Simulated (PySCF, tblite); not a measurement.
Isomers of C4H10SSi2, one GFN2-xTB conformer each. Single-point energies are computed at PBE0/pcSseg-1 (PySCF, gas phase, no added dispersion term), electronic only.

Question: Rank them by PBE0/pcSseg-1 energy, lowest first (kJ/mol).
A. `[CH2:1]=[CH:2][Si:3]1([S:4][SiH3:5])[CH2:6][CH2:7]1` with C1–C2–Si3–S4 0°, C2–Si3–S4–Si5 169°
B. `[CH3:1][C:2](=[S:3])/[C:4]([SiH3:5])=[CH:6]\[SiH3:7]` with C1–C2–C4–Si5 -24°

Answer: A (0.0), B (123.7).

As drawn, the lower has a three-membered ring, which the higher lacks; the higher has a C=S bond, which the lower lacks. GFN2-xTB itself gives, in the same order: 7.0, 0.0. GFN2-xTB puts CC(=S)/C([SiH3])=C\[SiH3] lowest instead.

Question: Which frontier levels, dipoles and rotational constants go with these structures?

Answer: 
| SMILES | HOMO (eV, PBE0/pcSseg-1) | LUMO (eV) | dipole (D) | A, B, C (MHz) |
| --- | --- | --- | --- | --- |
| C=C[Si]1(S[SiH3])CC1 | -6.40 | -0.64 | 0.97 | 2051, 1067, 753.6 |
| CC(=S)/C([SiH3])=C\[SiH3] | -6.57 | -2.80 | 2.50 | 1835, 1120, 738.6 |

Question: What happens when harmonic zero-point energies from GFN2-xTB frequencies are added?

Answer: 
```json
{"SMILES": "C=C[Si]1(S[SiH3])CC1", "ZPE (kJ/mol)": "319.9", "electronic (kJ/mol)": "0.0", "with ZPE (kJ/mol)": "0.0"}
{"SMILES": "CC(=S)/C([SiH3])=C\\[SiH3]", "ZPE (kJ/mol)": "299.5", "electronic (kJ/mol)": "123.7", "with ZPE (kJ/mol)": "103.2"}
```

The zero-point energies span 20.4 kJ/mol. The order is unchanged.

Wall times with 17 atoms in the input, where recorded: PBE0/pcSseg-1 NMR shielding in PySCF (2 runs), 30 to 31 s each. They ran on one thread of Intel Xeon 6975P-C (where recorded). Some hosts were shared with other jobs.
